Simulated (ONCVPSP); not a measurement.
**Logarithmic derivatives: Se (Z = 34), ONCV**

ONCVPSP 4.0.1 input, shortened (lines: element, Z, core and valence counts, functional; n l f; lmax; l rc ep ncon nbas qcut; lloc lpopt rc5 dvloc0; l nproj debl; icmod fcfact rcfact), PBE, scalar-relativistic:

```
  Se 34.00    3    5        4      upf
    1    0    2.00
    2    0    2.00
    2    1    6.00
    3    0    2.00
    3    1    6.00
    3    2   10.00
    4    0    2.00
    4    1    4.00
    2
    0    1.05    0.00    4    8    9.20
    1    1.00    0.00    5    8   16.10
    2    0.55    0.00    4    7   20.40
    4    3    0.50    0.00
    0    2    2.90
    1    3    0.50
    2    1    0.70
    2    0.65    0.65
```

The phase is arctan(r·R′/R) of the radial function R(r), unwrapped; energies in Ha, scanned from -9 to 5 Ha. A pole is an energy at which the radial function vanishes at the test radius. The pseudo phase is shifted by a multiple of π to meet the all-electron one at the reference energy, and phase errors are pseudo minus all-electron; the curves can meet again beyond the range given. Levels narrower than the energy grid can be missing from the lists of poles.

Question: For each channel, where are the poles, and over which energies does the pseudopotential scatter like the atom?

Answer:

```tsv
channel	radius (bohr)	reference energy (Ha)	poles, all-electron	poles, pseudo	unbroken range about the reference energy with phases within 0.05 rad	phase error 1 Ha above the reference energy (rad)
s	1.07	-0.64	-7.25	-7.25	the whole range	-0.000
p	1.02	-0.24	-4.64	-4.64	the whole range	+0.000
d	0.56	-1.95	none	none	the whole range	+0.000
```

Phases in the s channel:

```json
{"E (Ha)": "-8.96", "all-electron": "0.455", "pseudo": "0.454"}
{"E (Ha)": "-8.60", "all-electron": "-0.264", "pseudo": "-0.265"}
{"E (Ha)": "-8.24", "all-electron": "-0.987", "pseudo": "-0.987"}
{"E (Ha)": "-7.88", "all-electron": "-1.329", "pseudo": "-1.329"}
{"E (Ha)": "-7.52", "all-electron": "-1.494", "pseudo": "-1.494"}
{"E (Ha)": "-7.16", "all-electron": "-1.590", "pseudo": "-1.590"}
{"E (Ha)": "-6.80", "all-electron": "-1.653", "pseudo": "-1.653"}
{"E (Ha)": "-6.44", "all-electron": "-1.701", "pseudo": "-1.701"}
{"E (Ha)": "-6.08", "all-electron": "-1.739", "pseudo": "-1.739"}
{"E (Ha)": "-5.72", "all-electron": "-1.771", "pseudo": "-1.771"}
{"E (Ha)": "-5.36", "all-electron": "-1.801", "pseudo": "-1.801"}
{"E (Ha)": "-5.00", "all-electron": "-1.829", "pseudo": "-1.829"}
{"E (Ha)": "-4.64", "all-electron": "-1.856", "pseudo": "-1.856"}
{"E (Ha)": "-4.28", "all-electron": "-1.883", "pseudo": "-1.884"}
{"E (Ha)": "-3.92", "all-electron": "-1.912", "pseudo": "-1.913"}
{"E (Ha)": "-3.56", "all-electron": "-1.943", "pseudo": "-1.943"}
{"E (Ha)": "-3.20", "all-electron": "-1.976", "pseudo": "-1.976"}
{"E (Ha)": "-2.84", "all-electron": "-2.013", "pseudo": "-2.013"}
{"E (Ha)": "-2.48", "all-electron": "-2.055", "pseudo": "-2.055"}
{"E (Ha)": "-2.12", "all-electron": "-2.103", "pseudo": "-2.103"}
{"E (Ha)": "-1.76", "all-electron": "-2.158", "pseudo": "-2.159"}
{"E (Ha)": "-1.40", "all-electron": "-2.225", "pseudo": "-2.225"}
{"E (Ha)": "-1.04", "all-electron": "-2.305", "pseudo": "-2.305"}
{"E (Ha)": "-0.68", "all-electron": "-2.402", "pseudo": "-2.402"}
{"E (Ha)": "-0.32", "all-electron": "-2.522", "pseudo": "-2.522"}
{"E (Ha)": "0.04", "all-electron": "-2.668", "pseudo": "-2.668"}
{"E (Ha)": "0.40", "all-electron": "-2.844", "pseudo": "-2.844"}
{"E (Ha)": "0.76", "all-electron": "-3.045", "pseudo": "-3.046"}
{"E (Ha)": "1.12", "all-electron": "-3.260", "pseudo": "-3.261"}
{"E (Ha)": "1.48", "all-electron": "-3.470", "pseudo": "-3.473"}
{"E (Ha)": "1.84", "all-electron": "-3.661", "pseudo": "-3.664"}
{"E (Ha)": "2.20", "all-electron": "-3.823", "pseudo": "-3.826"}
{"E (Ha)": "2.56", "all-electron": "-3.956", "pseudo": "-3.960"}
{"E (Ha)": "2.92", "all-electron": "-4.065", "pseudo": "-4.069"}
{"E (Ha)": "3.28", "all-electron": "-4.153", "pseudo": "-4.157"}
{"E (Ha)": "3.64", "all-electron": "-4.225", "pseudo": "-4.229"}
{"E (Ha)": "4.00", "all-electron": "-4.284", "pseudo": "-4.289"}
{"E (Ha)": "4.36", "all-electron": "-4.334", "pseudo": "-4.340"}
{"E (Ha)": "4.72", "all-electron": "-4.377", "pseudo": "-4.382"}
```

Cost: the ONCVPSP run behind this took 5.6 s (wall time) on one thread (processor not recorded). The command was `oncvpsp.x < Se.dat > Se.out`.
